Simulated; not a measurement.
Values are calculated unless marked as measured or tabulated.
Correlation energies from several functionals, in hartree. Species: Ne [Ne]; Kr7+ [Ar] 3d10 4s1; Ge4+ [Ar] 3d10; Yb [Xe] 4f14 6s2; Ar [Ar]. Level of theory: non-relativistic Kohn-Sham, PBE, spin-polarised, spherical densities, point nucleus (a radial shooting solver on a logarithmic mesh with Libxc functionals). Every spin shell is full or empty, so the densities are truly spherical. Functionals are evaluated on that one density, not self-consistently.

functional        Ne     Kr7+     Ge4+       Yb        Ar
PW92        -0.74030  -2.8761  -2.6717  -7.1096   -1.4238
PBE         -0.34699  -1.4925  -1.4087  -4.1272  -0.70446
P86         -0.38520  -1.7029  -1.5964  -4.6532  -0.80001
PW91        -0.37838  -1.6322  -1.5327  -4.4351  -0.76876
AM05        -0.66533  -2.6613  -2.4679  -6.6764   -1.2937
TPSS        -0.35036  -1.4939  -1.4116  -4.1278  -0.70890
SCAN        -0.34404  -1.4871  -1.4008  -4.1972  -0.69195
B95         -0.38777  -1.8474  -1.7066  -5.1153  -0.81605

Timing: 5 timed runs behind this needed 0.16 to 0.45 s of wall time each (median 0.23 s), on one thread (processor not recorded).
